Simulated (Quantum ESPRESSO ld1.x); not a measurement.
Values are calculated unless marked as measured or tabulated.
The run below uses ld1.x (Quantum ESPRESSO 7.5).

```
 &input
    atom='Fm',
    iswitch=1,
    rel=0,
    dft='PZ',
    config='[Rn] 5f11',
    verbosity='high',
    prefix='ld1',
    max_out_wfc=37,
    file_charge='ld1.rho',
 /
```

Command: `OMP_NUM_THREADS=1 ld1.x < ld1.in > ld1.out`

Standard output:

```
     Program LD1 v.7.5 starts

     --------------------------- All-electron run ----------------------------

     atomic number is100.00
     dft =PZ   lsd =0 sic =0 latt =0  beta=0.20 tr2=1.0E-14
     Exchange-correlation= PZ
                           (   1   1   0   0   0   0   0)
     mesh =2027 r(mesh) =  99.76624 a.u. xmin = -7.00 dx = 0.00800
     1 Ry =  13.60569312 eV

     n l     nl                  e(Ry)          e(Ha)          e(eV)
     1 0     1S 1( 2.00)   -8776.878922874   -4388.439461437-119415.5212023
     2 0     2S 1( 2.00)   -1549.920001677    -774.960000838 -21087.7359080
     2 1     2P 1( 6.00)   -1504.253189507    -752.126594753 -20466.4072757
     3 0     3S 1( 2.00)    -402.617714110    -201.308857055  -5477.8930641
     3 1     3P 1( 6.00)    -379.778846566    -189.889423283  -5167.1544410
     4 0     4S 1( 2.00)    -107.177518456     -53.588759228  -1458.2244258
     4 1     4P 1( 6.00)     -96.309939504     -48.154969752  -1310.3634816
     3 2     3D 1(10.00)    -336.962527995    -168.481263997  -4584.6087498
     5 0     5S 1( 2.00)     -24.929125105     -12.464562552   -339.1780260
     5 1     5P 1( 6.00)     -20.485130946     -10.242565473   -278.7144052
     4 2     4D 1(10.00)     -75.918433888     -37.959216944  -1032.9229139
     6 0     6S 1( 2.00)      -4.890138257      -2.445069128    -66.5337205
     5 2     5D 1(10.00)     -12.575753413      -6.287876706   -171.1018417
     4 3     4F 1(14.00)     -47.382971119     -23.691485560   -644.6781643
     6 1     6P 1( 6.00)      -3.636485389      -1.818242695    -49.4769043
     5 3     5F 1(11.00)      -3.199413636      -1.599706818    -43.5302401

     final scf error:  6.9E-15 reached in  37 iterations

     Etot =  -62549.445940 Ry,  -31274.722970 Ha, -851028.566474 eV

     Ekin =   62533.724559 Ry,   31266.862279 Ha,  850814.666185 eV
     Encl = -148264.392542 Ry,  -74132.196271 Ha,-2017239.825989 eV
     Eh   =   24156.601603 Ry,   12078.300802 Ha,  328667.308311 eV
     Exc  =    -975.379561 Ry,    -487.689780 Ha,  -13270.714980 eV

     normalization and overlap integrals

     s(1S/1S) =  1.000000  <r> =   0.0151  <r2> =    0.0003  r(max) =   0.0101
     s(1S/2S) = -0.000000
     s(1S/3S) =  0.000000
     s(1S/4S) = -0.000000
     s(1S/5S) = -0.000000
     s(1S/6S) = -0.000000
     s(2S/2S) =  1.000000  <r> =   0.0631  <r2> =    0.0047  r(max) =   0.0541
     s(2S/3S) = -0.000000
     s(2S/4S) = -0.000000
     s(2S/5S) = -0.000000
     s(2S/6S) = -0.000000
     s(2P/2P) =  1.000000  <r> =   0.0531  <r2> =    0.0034  r(max) =   0.0419
     s(2P/3P) =  0.000000
     s(2P/4P) =  0.000000
     s(2P/5P) = -0.000000
     s(2P/6P) = -0.000000
     s(3S/3S) =  1.000000  <r> =   0.1560  <r2> =    0.0277  r(max) =   0.1459
     s(3S/4S) = -0.000000
     s(3S/5S) = -0.000000
     s(3S/6S) = -0.000000
     s(3P/3P) =  1.000000  <r> =   0.1476  <r2> =    0.0252  r(max) =   0.1368
     s(3P/4P) = -0.000000
     s(3P/5P) =  0.000000
     s(3P/6P) = -0.000000
     s(4S/4S) =  1.000000  <r> =   0.3282  <r2> =    0.1210  r(max) =   0.3144
     s(4S/5S) = -0.000000
     s(4S/6S) = -0.000000
     s(4P/4P) =  1.000000  <r> =   0.3261  <r2> =    0.1203  r(max) =   0.3094
     s(4P/5P) =  0.000000
     s(4P/6P) = -0.000000
     s(3D/3D) =  1.000000  <r> =   0.1274  <r2> =    0.0189  r(max) =   0.1059
     s(3D/4D) = -0.000000
     s(3D/5D) = -0.000000
     s(5S/5S) =  1.000000  <r> =   0.6613  <r2> =    0.4883  r(max) =   0.6305
     s(5S/6S) =  0.000000
     s(5P/5P) =  1.000000  <r> =   0.6842  <r2> =    0.5249  r(max) =   0.6459
     s(5P/6P) = -0.000000
     s(4D/4D) =  1.000000  <r> =   0.3193  <r2> =    0.1168  r(max) =   0.2973
     s(4D/5D) =  0.000000
     s(6S/6S) =  1.000000  <r> =   1.4823  <r2> =    2.4497  r(max) =   1.3483
     s(5D/5D) =  1.000000  <r> =   0.7450  <r2> =    0.6295  r(max) =   0.6831
     s(4F/4F) =  1.000000  <r> =   0.3004  <r2> =    0.1045  r(max) =   0.2473
     s(4F/5F) =  0.000000
     s(6P/6P) =  1.000000  <r> =   1.6499  <r2> =    3.0495  r(max) =   1.4723
     s(5F/5F) =  1.000000  <r> =   0.9885  <r2> =    1.1661  r(max) =   0.7889

     ------------------------ End of All-electron run ------------------------
```

Run on one thread of a shared host, so times are rough (Intel(R) Xeon(R) Processor @ 2.60GHz): 0.65 s of CPU time, 0.67 s wall, 37 iterations on 2027 mesh points.
